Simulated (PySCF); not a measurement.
Isomers of C5H9Cl2FSi, mass 185.983 u with the commonest isotopes. Computed with PBE0/pcSseg-1 in PySCF (dipole) on a GFN2-xTB geometry, gas phase. One conformer each, none proved a minimum here; rigid rotors.

**Question.** Order these by dipole moment, largest first.
A. `[CH2:1]=[CH:2][SiH2:3][C@@H:4]([CH2:5][F:6])[CH:7]([Cl:8])[Cl:9]` with C1–C2–Si3–C4 -119°, C2–Si3–C4–C5 40°, Si3–C4–C5–F6 53°, Si3–C4–C7–Cl8 49°
B. `[CH2:1]=[C:2]([CH3:3])[SiH2:4][C@H:5]([F:6])[CH:7]([Cl:8])[Cl:9]` with C1–C2–Si4–C5 105°, C2–Si4–C5–F6 73°, Si4–C5–C7–Cl8 -172°
C. `[F:1][CH2:2][C@@H:3]([Cl:4])[C@H:5]([Cl:6])[C@@H:7]1[CH2:8][SiH2:9]1` with F1–C2–C3–Cl4 170°, C2–C3–C5–Cl6 -64°, C3–C5–C7–C8 -82°

**Answer.** A (2.36 D), B (2.13 D), C (2.00 D).

**Question.** Order these by radius of gyration √(Σ m r²/M), smallest first.
A. `[F:1][CH2:2][C@@H:3]([Cl:4])[C@H:5]([Cl:6])[C@@H:7]1[CH2:8][SiH2:9]1` with F1–C2–C3–Cl4 170°, C2–C3–C5–Cl6 -64°, C3–C5–C7–C8 -82°
B. `[CH2:1]=[CH:2][SiH2:3][C@@H:4]([CH2:5][F:6])[CH:7]([Cl:8])[Cl:9]` with C1–C2–Si3–C4 -119°, C2–Si3–C4–C5 40°, Si3–C4–C5–F6 53°, Si3–C4–C7–Cl8 49°
C. `[CH2:1]=[C:2]([CH3:3])[SiH2:4][C@H:5]([F:6])[CH:7]([Cl:8])[Cl:9]` with C1–C2–Si4–C5 105°, C2–Si4–C5–F6 73°, Si4–C5–C7–Cl8 -172°

**Answer.** C (2.330 Å), A (2.376 Å), B (2.451 Å).

**Question.** Order these by rotational constant C, smallest first.
A. `[F:1][CH2:2][C@@H:3]([Cl:4])[C@H:5]([Cl:6])[C@@H:7]1[CH2:8][SiH2:9]1` with F1–C2–C3–Cl4 170°, C2–C3–C5–Cl6 -64°, C3–C5–C7–C8 -82°
B. `[CH2:1]=[CH:2][SiH2:3][C@@H:4]([CH2:5][F:6])[CH:7]([Cl:8])[Cl:9]` with C1–C2–Si3–C4 -119°, C2–Si3–C4–C5 40°, Si3–C4–C5–F6 53°, Si3–C4–C7–Cl8 49°
C. `[CH2:1]=[C:2]([CH3:3])[SiH2:4][C@H:5]([F:6])[CH:7]([Cl:8])[Cl:9]` with C1–C2–Si4–C5 105°, C2–Si4–C5–F6 73°, Si4–C5–C7–Cl8 -172°

**Answer.** B (472.4 MHz), C (564.0 MHz), A (586.1 MHz).

```csv
SMILES,point group,Ia (u·Å²),Ib (u·Å²),Ic (u·Å²),κ,μa (D),μb (D),μc (D)
C=C(C)[SiH2][C@H](F)C(Cl)Cl,C1,370.78,752.06,896.11,-0.73,2.06,0.57,0.09
FC[C@@H](Cl)[C@H](Cl)[C@@H]1C[SiH2]1,C1,403.90,833.84,862.29,-0.94,1.31,0.69,1.35
C=C[SiH2][C@@H](CF)C(Cl)Cl,C1,324.71,839.79,1069.85,-0.76,2.01,0.55,1.10
```

Run times: 3 timed runs behind this (PBE0/pcSseg-1 NMR shielding; inputs of 18 atoms) took 44 to 79 s of wall time each, on one thread of various Arm Neoverse processors. The hosts were shared, so the times are rough.
